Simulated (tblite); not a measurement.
Record of a relaxation.

C₅H₁₁BGeO.
SMILES with atom numbers: `[CH3:1][BH:2][GeH2:3][O:4][C:5]1=[CH:6][CH2:7][CH2:8]1` (hydrogens: H9, H10, H11 on C1; H12 on B2; H13, H14 on Ge3; H15 on C6; H16, H17 on C7; H18, H19 on C8)

Computed with GFN2-xTB (tblite), gas phase: L-BFGS steps from a force-field or distance-geometry start until the largest atomic force falls under 0.01 eV/Å. 6 of its 118 geometries are shown.

Step 0: E = -638.1416 eV, largest atomic force 5.015 eV/Å
```
atom  x, y, z in Å  |  force x, y, z in eV/Å
C1      3.587    0.573    0.133   -1.333   0.574   0.815
B2      2.477   -0.335    0.814    1.090  -1.211  -0.073
Ge3     1.030   -1.024   -0.409    0.690   0.934   0.363
O4     -0.468   -1.389    0.515   -1.442   0.619  -0.538
C5     -1.508   -0.454    0.417    3.800  -3.272   0.017
C6     -1.512    0.822    0.243    2.771   3.738  -0.306
C7     -2.957    0.910    0.241   -2.235   2.800   0.123
C8     -2.937   -0.554    0.438   -2.912  -3.215   0.808
H9      3.938    0.029   -0.746    0.202   0.355   0.215
H10     4.386    0.861    0.840   -0.265  -0.064  -0.828
H11     3.009    1.468   -0.218    1.012  -0.453   0.045
H12     2.820   -1.045    1.710   -0.274   0.572   0.013
H13     0.709    0.106   -1.423   -0.255  -0.653  -0.148
H14     1.624   -2.261   -1.107   -0.596   0.061  -0.043
H15    -0.722    1.592    0.145   -0.549  -0.534   0.110
H16    -3.415    1.487    1.110    0.339  -0.406  -1.175
H17    -3.355    1.244   -0.742   -0.153  -0.020   0.750
H18    -3.289   -0.896    1.448   -0.211   0.071  -0.925
H19    -3.428   -1.128   -0.387    0.319   0.102   0.777
```

Step 23: E = -639.1514 eV, largest atomic force 0.120 eV/Å
```
atom  x, y, z in Å  |  force x, y, z in eV/Å
C1      3.635    0.590    0.188    0.003   0.005   0.016
B2      2.632   -0.453    0.765   -0.118  -0.023  -0.003
Ge3     1.127   -1.079   -0.461   -0.104  -0.021  -0.036
O4     -0.486   -1.353    0.347    0.060   0.040  -0.057
C5     -1.444   -0.421    0.350   -0.020   0.098   0.003
C6     -1.497    0.907    0.246   -0.059  -0.076   0.009
C7     -3.004    0.947    0.293    0.021   0.003   0.025
C8     -2.944   -0.595    0.451    0.056   0.030   0.013
H9      4.109    0.193   -0.710    0.017  -0.005  -0.029
H10     4.418    0.907    0.868    0.074   0.012   0.052
H11     3.110    1.483   -0.153   -0.042   0.008  -0.018
H12     2.755   -0.868    1.851   -0.037  -0.021  -0.003
H13     0.759   -0.118   -1.586    0.023  -0.094  -0.016
H14     1.221   -2.437   -1.131    0.057   0.040   0.030
H15    -0.753    1.678    0.146   -0.018   0.010  -0.008
H16    -3.452    1.479    1.131    0.024   0.022   0.045
H17    -3.475    1.278   -0.632   -0.032   0.004  -0.007
H18    -3.297   -0.970    1.409    0.006   0.005   0.029
H19    -3.422   -1.157   -0.348    0.089  -0.037  -0.043
```

Step 47: E = -639.1923 eV, largest atomic force 0.069 eV/Å
```
atom  x, y, z in Å  |  force x, y, z in eV/Å
C1      3.630    0.594    0.232   -0.007  -0.017   0.010
B2      2.548   -0.420    0.714    0.007  -0.022   0.031
Ge3     1.155   -1.127   -0.579   -0.007  -0.068  -0.011
O4     -0.448   -1.267    0.234   -0.007  -0.007  -0.054
C5     -1.407   -0.341    0.289   -0.009  -0.003   0.046
C6     -1.518    0.986    0.223   -0.011  -0.018  -0.044
C7     -3.021    0.959    0.372    0.006  -0.014   0.008
C8     -2.884   -0.582    0.464   -0.014  -0.003   0.004
H9      4.138    0.225   -0.661   -0.008   0.034   0.009
H10     4.385    0.856    0.969   -0.009   0.007   0.000
H11     3.139    1.517   -0.087    0.023  -0.010  -0.004
H12     2.521   -0.806    1.819    0.013   0.045  -0.013
H13     0.841   -0.385   -1.864    0.010   0.047  -0.045
H14     1.251   -2.574   -1.018    0.025   0.009   0.024
H15    -0.823    1.795    0.082    0.009  -0.015   0.005
H16    -3.421    1.438    1.266    0.026   0.000   0.002
H17    -3.578    1.305   -0.499    0.014   0.001   0.027
H18    -3.167   -1.026    1.417   -0.037   0.035   0.006
H19    -3.351   -1.137   -0.347   -0.024  -0.002  -0.001
```

Step 70: E = -639.2244 eV, largest atomic force 0.140 eV/Å
```
atom  x, y, z in Å  |  force x, y, z in eV/Å
C1      3.582    0.615    0.281   -0.069  -0.029  -0.012
B2      2.411   -0.324    0.707   -0.113   0.064  -0.051
Ge3     1.170   -1.176   -0.670    0.086   0.098  -0.021
O4     -0.539   -1.361   -0.124   -0.008   0.023   0.000
C5     -1.438   -0.404    0.119    0.025  -0.059   0.040
C6     -1.483    0.926    0.125    0.056   0.081  -0.013
C7     -2.944    0.978    0.491   -0.009  -0.024   0.006
C8     -2.891   -0.571    0.501   -0.037  -0.048  -0.037
H9      4.098    0.270   -0.615    0.020   0.024   0.033
H10     4.316    0.817    1.059   -0.020  -0.023  -0.067
H11     3.141    1.576    0.000    0.017  -0.015   0.009
H12     2.221   -0.549    1.837   -0.016  -0.011   0.068
H13     1.087   -0.585   -2.079   -0.038  -0.011   0.099
H14     1.386   -2.644   -0.913   -0.009  -0.106  -0.036
H15    -0.765    1.700   -0.081    0.047   0.032  -0.011
H16    -3.180    1.428    1.456    0.013   0.029  -0.039
H17    -3.592    1.398   -0.280    0.004  -0.007   0.093
H18    -3.076   -1.042    1.467    0.041   0.046  -0.065
H19    -3.513   -1.043   -0.257    0.010  -0.063   0.004
```

Step 94: E = -639.2550 eV, largest atomic force 0.077 eV/Å
```
atom  x, y, z in Å  |  force x, y, z in eV/Å
C1      3.410    0.629    0.337   -0.010  -0.016  -0.007
B2      2.123   -0.182    0.677   -0.007  -0.006  -0.029
Ge3     1.179   -1.265   -0.755    0.007   0.000  -0.013
O4     -0.579   -1.442   -0.409   -0.018   0.015   0.006
C5     -1.396   -0.454   -0.038    0.034  -0.002   0.006
C6     -1.367    0.877    0.023   -0.005   0.036   0.009
C7     -2.756    0.975    0.600   -0.008   0.032   0.002
C8     -2.791   -0.573    0.524    0.014   0.011   0.001
H9      3.948    0.279   -0.542    0.008  -0.004   0.006
H10     4.112    0.719    1.163   -0.005   0.024   0.006
H11     3.084    1.647    0.106    0.005   0.010   0.019
H12     1.678   -0.135    1.758   -0.004   0.001   0.007
H13     1.254   -0.750   -2.187   -0.023   0.000  -0.003
H14     1.440   -2.743   -0.900    0.016  -0.012  -0.006
H15    -0.652    1.637   -0.248    0.025  -0.073   0.004
H16    -2.813    1.376    1.612   -0.002   0.012   0.008
H17    -3.490    1.480   -0.026   -0.019  -0.003  -0.008
H18    -2.860   -1.082    1.483    0.002  -0.012   0.023
H19    -3.533   -0.983   -0.156   -0.008  -0.016  -0.029
```

Step 117: E = -639.2611 eV, largest atomic force 0.010 eV/Å
```
atom  x, y, z in Å  |  force x, y, z in eV/Å
C1      3.383    0.645    0.346    0.001   0.007   0.003
B2      2.088   -0.168    0.646   -0.003  -0.002   0.000
Ge3     1.162   -1.269   -0.784    0.002  -0.004  -0.002
O4     -0.577   -1.499   -0.359    0.001  -0.001   0.000
C5     -1.377   -0.494    0.000    0.002  -0.002   0.004
C6     -1.313    0.837    0.051    0.001  -0.001  -0.002
C7     -2.715    0.980    0.588    0.005   0.001   0.000
C8     -2.785   -0.569    0.538    0.003  -0.003  -0.004
H9      3.955    0.298   -0.511    0.001  -0.001  -0.001
H10     4.053    0.738    1.199   -0.003   0.001   0.003
H11     3.065    1.665    0.110   -0.004   0.003  -0.004
H12     1.609   -0.109    1.714    0.003  -0.006  -0.007
H13     1.142   -0.730   -2.209   -0.001  -0.003   0.006
H14     1.473   -2.734   -0.966   -0.003   0.006   0.003
H15    -0.559    1.560   -0.211    0.001   0.001  -0.004
H16    -2.795    1.407    1.588    0.002  -0.002   0.005
H17    -3.418    1.485   -0.074   -0.004   0.000   0.003
H18    -2.881   -1.058    1.506   -0.003   0.003  -0.001
H19    -3.522   -0.978   -0.149   -0.001   0.005  -0.004
```

**Question.** Summarise the path.

**Answer.** The energy falls by 108.01 kJ/mol from step 0 to step 117; nine tenths of that is first reached at step 23. It falls at every step. The largest force goes from 5.015 to 0.010 eV/Å. Among the bonds C5–C8 changes most, from 1.433 to 1.509 Å; the atoms move by 0.649 Å rms after alignment.

The cost below is that of the whole relaxation. Hardware: Arm Neoverse V1, one thread, no GPU, shared host with 32 logical CPUs at a one-minute load of 6.4. Cost: 0.92 s of wall time.
